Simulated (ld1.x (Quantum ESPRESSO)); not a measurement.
## Hf PAW: all-electron and pseudo phase curves

| Property | Result |
| --- | --- |
| Element | Hf (Z = 72) |
| Generator | ld1.x (Quantum ESPRESSO) 7.5 |
| Type | PAW |
| Functional | LDA (PZ) |
| Relativity | scalar-relativistic |
| Frozen core | [Kr] 4d10 |
| Valence charge | 26 |
| Reference configuration | 4f13.5 5s2 5p6 5d2.5 6s2 6p0 |
| Partial waves | 5s (bound): rcut 1.60, rcutus 1.95 bohr; 6s (bound): rcut 1.60, rcutus 1.95 bohr; 5p (bound): rcut 2.05, rcutus 2.60 bohr; 6p (bound, empty): rcut 2.05, rcutus 2.60 bohr; 5d (bound): rcut 1.85, rcutus 2.05 bohr; 5d channel at 1.5 Ry: rcut 1.85, rcutus 2.05 bohr; 4f (bound): rcut 1.20, rcutus 1.25 bohr; 4f channel at 3.35 Ry: rcut 1.20, rcutus 1.25 bohr |
| Local potential | all-electron potential smoothed inside 1.85 bohr (lloc = -2) |
| Core correction | Bessel-smoothed model core, default radius (core density twice the valence density) |
| Augmentation charge | BESSEL, radius 1.05 bohr |

The phase is arctan(r·u′/u) with u = r·R(r), unwrapped; energies in Ry, scanned from -7 to 5 Ry. A pole is an energy at which the radial function vanishes at the test radius. The pseudo phase is shifted by a multiple of π to meet the all-electron one at the reference energy, and phase errors are pseudo minus all-electron; the curves can meet again beyond the range given. Levels narrower than the energy grid can be missing from the lists of poles. n/a: not evaluated, since a narrow level or a reset projector energy made the automatic matching unsafe.

| channel | radius (bohr) | reference energy (Ry) | poles, all-electron | poles, pseudo | unbroken range about the reference energy with phases within 0.05 rad | phase error 1 Ry above the reference energy (rad) |
| --- | --- | --- | --- | --- | --- | --- |
| s | 2.83 | -0.40 | -5.07, 1.80 | -5.07, 1.80 | below 4.8 | -0.000 |
| p | 2.83 | -0.11 | -2.66, 3.28 | -2.67, 2.17 | below 0.5 | -0.115 |
| d | 2.83 | -0.25 | 0.33 | 0.33 | the whole range | +0.000 |
| f | 2.83 | -1.53 | 3.44 | 3.44 | n/a | n/a |

The ghost test of this file was not conclusive. Its overlap operator is not positive definite in a basis up to 400 Ry (lowest eigenvalue d -11.60), so the file is unfit for use: the generalised eigenproblem breaks down once the basis is large enough, and its test numbers describe a broken file.

Phases in the d channel:

```json
{"E (Ry)": "-7.00", "all-electron": "1.436", "pseudo": "1.436"}
{"E (Ry)": "-6.48", "all-electron": "1.430", "pseudo": "1.430"}
{"E (Ry)": "-5.96", "all-electron": "1.424", "pseudo": "1.424"}
{"E (Ry)": "-5.44", "all-electron": "1.417", "pseudo": "1.417"}
{"E (Ry)": "-4.92", "all-electron": "1.409", "pseudo": "1.409"}
{"E (Ry)": "-4.40", "all-electron": "1.399", "pseudo": "1.399"}
{"E (Ry)": "-3.88", "all-electron": "1.387", "pseudo": "1.387"}
{"E (Ry)": "-3.36", "all-electron": "1.371", "pseudo": "1.371"}
{"E (Ry)": "-2.84", "all-electron": "1.351", "pseudo": "1.351"}
{"E (Ry)": "-2.32", "all-electron": "1.323", "pseudo": "1.323"}
{"E (Ry)": "-1.80", "all-electron": "1.279", "pseudo": "1.279"}
{"E (Ry)": "-1.28", "all-electron": "1.195", "pseudo": "1.195"}
{"E (Ry)": "-0.76", "all-electron": "0.932", "pseudo": "0.932"}
{"E (Ry)": "-0.24", "all-electron": "-0.883", "pseudo": "-0.883"}
{"E (Ry)": "0.28", "all-electron": "-1.550", "pseudo": "-1.550"}
{"E (Ry)": "0.80", "all-electron": "-1.709", "pseudo": "-1.709"}
{"E (Ry)": "1.32", "all-electron": "-1.830", "pseudo": "-1.830"}
{"E (Ry)": "1.84", "all-electron": "-2.010", "pseudo": "-2.010"}
{"E (Ry)": "2.36", "all-electron": "-2.488", "pseudo": "-2.485"}
{"E (Ry)": "2.88", "all-electron": "-3.720", "pseudo": "-3.707"}
{"E (Ry)": "3.40", "all-electron": "-4.310", "pseudo": "-4.302"}
{"E (Ry)": "3.92", "all-electron": "-4.500", "pseudo": "-4.493"}
{"E (Ry)": "4.44", "all-electron": "-4.592", "pseudo": "-4.585"}
{"E (Ry)": "4.96", "all-electron": "-4.648", "pseudo": "-4.640"}
```

The run behind this needed 4.8 s (wall time) on one thread (processor not recorded).
